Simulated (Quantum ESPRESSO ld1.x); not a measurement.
Species: Fm51+. Configuration: [Kr] 4d10 4f3.

All-electron calculation, Dirac Kohn-Sham, PBEsol, spin-unpolarised, spherical densities, point nucleus; open shells are shared between the two j in proportion to 2j + 1. Program: ld1.x of Quantum ESPRESSO 7.5.

Energy parts (eV):
| part | energy |
|---|---|
| total | -901855 |
| kinetic | 1182672 |
| electron-nucleus | -2269946 |
| Hartree | 197668 |
| exchange-correlation | -12248 |

Orbitals (lengths in bohr, moments of r in powers of bohr):
| orbital | occ. | eigenvalue (eV) | <r> | <r^4> | <r^2> |
|---|---|---|---|---|---|
| 1s1/2 | 2 | -144987 | 0.01197 | 1.231e-07 | 0.0002040 |
| 2s1/2 | 2 | -29953.1 | 0.04936 | 0.00001595 | 0.002964 |
| 2p1/2 | 2 | -29025.1 | 0.03949 | 8.891e-06 | 0.002003 |
| 2p3/2 | 4 | -23169.8 | 0.05088 | 0.00001966 | 0.003159 |
| 3s1/2 | 2 | -9535.76 | 0.1285 | 0.0005529 | 0.01907 |
| 3p1/2 | 2 | -9122.71 | 0.1202 | 0.0004613 | 0.01698 |
| 3p3/2 | 4 | -7725.08 | 0.1400 | 0.0008070 | 0.02278 |
| 3d3/2 | 4 | -7108.44 | 0.1201 | 0.0004959 | 0.01688 |
| 3d5/2 | 6 | -6839.58 | 0.1257 | 0.0005773 | 0.01838 |
| 4s1/2 | 2 | -4103.42 | 0.2659 | 0.008980 | 0.07991 |
| 4p1/2 | 2 | -3915.96 | 0.2616 | 0.008714 | 0.07795 |
| 4p3/2 | 4 | -3481.76 | 0.2933 | 0.01348 | 0.09757 |
| 4d3/2 | 4 | -3200.13 | 0.2817 | 0.01224 | 0.09107 |
| 4d5/2 | 6 | -3117.68 | 0.2901 | 0.01363 | 0.09638 |
| 4f5/2 | 1.28571 | -2774.48 | 0.2629 | 0.009703 | 0.07846 |
| 4f7/2 | 1.71429 | -2748.90 | 0.2667 | 0.01017 | 0.08055 |
| 5s1/2 | 0 | -2248.34 | 0.4712 | 0.08282 | 0.2483 |
| 5p1/2 | 0 | -2159.43 | 0.4727 | 0.08537 | 0.2510 |
| 5p3/2 | 0 | -1983.98 | 0.5150 | 0.1192 | 0.2975 |

The highest occupied level is 4f7/2 at -2748.9 eV. For comparison, the ionisation energy in NIST's Atomic Spectra Database is 2760 eV (theoretical). In exact Kohn-Sham theory the highest level is minus the ionisation energy, but local and semilocal functionals leave it too shallow, through self-interaction and a potential that decays too fast; potentials with the right tail come closer.

Beside tabulated values, note that spin-unpolarised runs miss the spin-polarisation part of the exchange energy of open shells.

Run time: the run behind this took 0.74 s on one thread (processor not recorded).
